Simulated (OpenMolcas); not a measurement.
## At II: effect of the basis set

```yaml
Program: OpenMolcas 26.06
Method: CASSCF
Active_space: 6 electrons in 4 orbitals (6s 6p)
State_averaging: 2S+1 = 3 even, 3 roots; 2S+1 = 1 even, 6 roots; 2S+1 = 3 odd, 3 roots; 2S+1 = 1 odd, 3 roots (0 in the spin-orbit step)
Spin-orbit_coupling: RASSI with atomic mean-field integrals over the reference wave functions, term energies averaged over their components
```

A. ANO-RCC-VDZP [7s6p4d2f1g], DKH2, point nucleus; cost about 8 core-seconds
B. ANO-R2 [8s7p5d3f1g], X2C, finite nucleus; cost about 18 core-seconds
C. ANO-RCC-VTZP [8s7p5d3f2g], DKH2, point nucleus; cost about 15 core-seconds
D. ANO-RCC-VTZP [8s7p5d3f2g], X2C, point nucleus; cost of the order of 10 core-seconds
E. ANO-RCC-VQZP [9s8p6d4f3g], DKH2, point nucleus; cost roughly 24 core-seconds
F. ANO-R3 [9s8p6d3f3g2h], X2C, finite nucleus; cost roughly 40 core-seconds

Energies in eV above 6s² 6p⁴ ³P₂.

```
             Level        A        B        C        D        E        F
       6s² 6p⁴ ³P₂   0.0000   0.0000   0.0000   0.0000   0.0000   0.0000
6s² 6p⁴ ³P₀ [55 %]   1.1813   1.1751   1.1781   1.1792   1.1784   1.1815
       6s² 6p⁴ ³P₁   2.6948   2.4945   2.5163   2.5164   2.5311   2.5221
       6s² 6p⁴ ¹D₂   3.6283   3.4651   3.4857   3.4856   3.5002   3.4920
6s² 6p⁴ ¹S₀ [55 %]   6.8405   6.5087   6.5482   6.5504   6.5769   6.5618
       6s 6p⁵ ³P°₂  14.9837  14.9470  14.9081  14.9776  14.9175  14.9552
```

Among A to F the level of the table that moves most is 6s² 6p⁴ ¹S₀ [55 %], by 2700 cm-1 (lowest in B, highest in A).

Some high roots are left out of the spin-orbit mixing, which shifts the levels that they would mix with. Terms of s pⁿ other than that of highest spin mix with s² pⁿ⁻² d, which this space lacks; all of them can be thousands of cm-1 off, and some have no real level of that name. Spin-orbit splittings of 6p shells tend to come out small when the coupling is added on scalar orbitals. Only configurations of the active space appear. Levels that lie high or do not pair safely by name in every column are left out.

A share in square brackets marks a mixed level and gives the weight of the term that names it, the lowest over the columns. ° marks odd parity.
